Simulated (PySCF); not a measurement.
# Worked example: dipole moment from atomic charges

Ga(H)2(OH)(NH3) (GaH6NO), SMILES N.[OH][GaH2] (of its parts, which are bonded in the computed structure), neutral, multiplicity 1. Atoms are numbered in the order given.

```xyz
9

Ga    -0.4384     0.2882     0.0000
H     -1.1865     0.4091     1.3855
H     -1.1865     0.4091    -1.3855
O      1.3353     0.7839     0.0000
H      1.5333     1.7242     0.0000
N      0.3162    -1.6877     0.0000
H      1.3130    -1.4462     0.0000
H      0.1106    -2.2440    -0.8294
H      0.1106    -2.2440     0.8294
```
Charge 0, spin multiplicity 1.

Coordinates come from a ωB97X-D3(BJ)/def2-SVP optimisation.

Charges (e) from PySCF with CAM-B3LYP/def2-TZVPD:

```csv
atom,IAO,ESP fit
Ga1,0.609,0.685
H2,-0.190,-0.262
H3,-0.190,-0.262
O4,-0.844,-0.854
H5,0.346,0.399
N6,-0.614,-0.613
H7,0.308,0.329
H8,0.288,0.289
H9,0.288,0.289
```

The dipole moment of the full density is 3.51 D.

**Question.** What dipole moment does each set of point charges give, and which comes closer to that of the density?

**Answer.** 
μ = Σ q r, and 1 e Å = 4.8032 D.
IAO: Σ q r = (-0.139, -0.747, 0.000) e Å, |μ| = 3.65 D.
ESP fit: Σ q r = (0.095, -0.737, 0.000) e Å, |μ| = 3.57 D.
ESP fit comes closer in size. Point charges leave out the atoms' own dipoles (lone pairs, polarised bonds); fits to the potential absorb them, partitions of the density don't.
